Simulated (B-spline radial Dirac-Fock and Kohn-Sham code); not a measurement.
**Elastic scattering of 143 eV electrons by the free roentgenium atom**

These are calculated numbers from a radial B-spline solver; the model is relativistic (Dirac) partial waves in the static field of the Dirac-Fock atom with Furness-McCarthy exchange, without polarisation or absorption potentials. Below a few hundred eV the neglected polarisation potential matters, most of all at small angles.

```
θ (°)  dσ/dΩ (a₀²/sr)  Sherman function
    5            57.5             0.009
   10            42.6             0.021
   15            26.8             0.038
   20            14.8             0.063
   25            7.14             0.099
   30            2.80             0.158
   35           0.710             0.312
   40          0.0800             0.937
   45           0.268             0.022
   50           0.696            -0.012
   55           0.946            -0.001
   60           0.860             0.000
   65           0.540            -0.041
   70           0.228            -0.293
   75           0.128            -0.962
   80           0.287            -0.614
   85           0.576            -0.367
   90           0.784            -0.283
   95           0.761            -0.271
  100           0.516            -0.329
  105           0.216            -0.542
  110          0.0913            -0.597
  115           0.290             0.045
  120           0.772             0.103
  125            1.31             0.105
  130            1.62             0.109
  135            1.48             0.124
  140           0.930             0.165
  145           0.287             0.307
  150          0.0184            -0.082
  155           0.545            -0.174
  160            2.03            -0.082
  165            4.24            -0.046
  170            6.61            -0.026
  175            8.42            -0.012
```

The total elastic cross section is 24.7 a₀², the first transport cross section 12.1 a₀² and the second, weighted with (3/2) sin²θ, 8.98 a₀². The mean deflection is ⟨1 − cos θ⟩ = 0.491, and 24 % of the collisions scatter beyond 90°.

On this grid of angles the cross section has minima near 40°, 75°, 110°, 150°, from interference among the few low partial waves with large phase shifts.
